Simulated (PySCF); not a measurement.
**Polarisability and C₆ of At⁻ (astatine, charge -1)**

[Rn], closed-shell 1S. All numbers are calculated (PySCF 2.14, scalar relativity through the core potential, in def2-QZVPPD with the def2 core potential (60 electrons) (8s7p5d4f1g, 91 functions)). Coupled (time-dependent) response in atomic units; α is the mean over directions.

```tsv
method	mean α (bohr³)	C₆ (like pair)	S(−4)
UHF	73.85	1159	1351
PBE	89.27	1462	2276
PBE0	81.87	1313	1800
CAM-B3LYP	79.55	1260	1702
```

S(−4) is the Cauchy moment in α(ω) = α(0) + S(−4) ω² + …

α(iu) at PBE0:

```csv
u (hartree),α(iu) (bohr³)
0,81.87
0.0500,77.71
0.100,68.25
0.200,48.71
0.300,35.02
0.500,20.25
0.750,12.12
1.00,8.217
1.50,4.698
2.00,3.149
3.00,1.762
5.00,0.7948
```

A single London oscillator, α(iu) = α/(1 + u²/ω²), gives C₆ = (3/4) ω α². Matching the computed C₆ needs ω = 4 × 1313 / (3 × 81.87²) = 0.261 hartree.

For an ion, C₆ is the dispersion term alone; charge-induced terms of lower order in 1/R come first.

Energies and moments cover only the electrons outside the core potential. Spin-orbit coupling, which splits the p, d and f shells strongly at this Z, is absent.
